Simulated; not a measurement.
U8+, configuration [Kr] 4d10 4f14 5s2 5p5 5d10 6s2 6p5 (not the ground configuration).

All-electron calculation, scalar-relativistic Kohn-Sham, LDA (Slater exchange, Perdew-Wang correlation), spin-polarised, spherical densities, finite nucleus; open shells are filled with parallel spins first (spin-orbit coupling, left out, can overturn this in heavy ions); Fermi nuclear charge, rms radius 5.8571 fm. Program: a radial shooting solver on a logarithmic mesh with Libxc functionals.

Energy parts (eV):
total: -759905.60
kinetic: 892230.15
electron-nucleus: -1912717.38
Hartree: 272910.13
exchange-correlation: -12328.50

Orbitals (lengths in bohr, moments of r in powers of bohr; r(max) is where P^2 peaks):
orbital  occ.  eigenvalue (eV)    r(max)      <r>
1s up       1        -115958.2  0.008138  0.01367
1s down     1        -115957.8  0.008138  0.01367
2s up       1        -21786.17   0.04835  0.05737
2s down     1        -21785.96   0.04835  0.05737
2p up       3        -18143.16   0.04128  0.05341
2p down     3        -18142.88   0.04128  0.05341
3s up       1        -5593.351    0.1368   0.1480
3s down     1        -5593.122    0.1368   0.1480
3p up       3        -4581.414    0.1395   0.1521
3p down     3        -4581.166    0.1395   0.1521
3d up       5        -3698.447    0.1140   0.1384
3d down     5        -3698.209    0.1140   0.1384
4s up       1        -1515.270    0.3046   0.3204
4s down     1        -1514.911    0.3046   0.3204
4p up       3        -1184.213    0.3254   0.3450
4p down     3        -1183.828    0.3254   0.3449
4d up       5        -849.8242    0.3284   0.3579
4d down     5        -849.4015    0.3284   0.3578
4f up       7        -495.3427    0.2848   0.3538
4f down     7        -494.8972    0.2848   0.3536
5s up       1        -428.5005    0.6310   0.6621
5s down     1        -427.2243    0.6308   0.6620
5p up       3        -324.1422    0.6992   0.7410
5p down     2        -322.8641    0.6992   0.7411
5d up       5        -213.0363    0.7850   0.8545
5d down     5        -211.8303    0.7853   0.8550
6s up       1        -148.0564     1.283    1.344
6s down     1        -147.0418     1.283    1.345
6p up       3        -116.9323     1.471    1.545
6p down     2        -115.9356     1.472    1.547

The highest occupied level is 6p down at -115.94 eV. Summed over all electrons, <r^2> = 34.61 bohr^2, which gives a Langevin (diamagnetic) susceptibility term of -27.4 x 10^-6 cm^3/mol. Spin moment in Bohr magnetons: 2. The density falls to 0.001 e/bohr^3 at r = 2.98 bohr.

Time and hardware: the run behind this needed 0.43 s of wall time on one thread (processor not recorded).
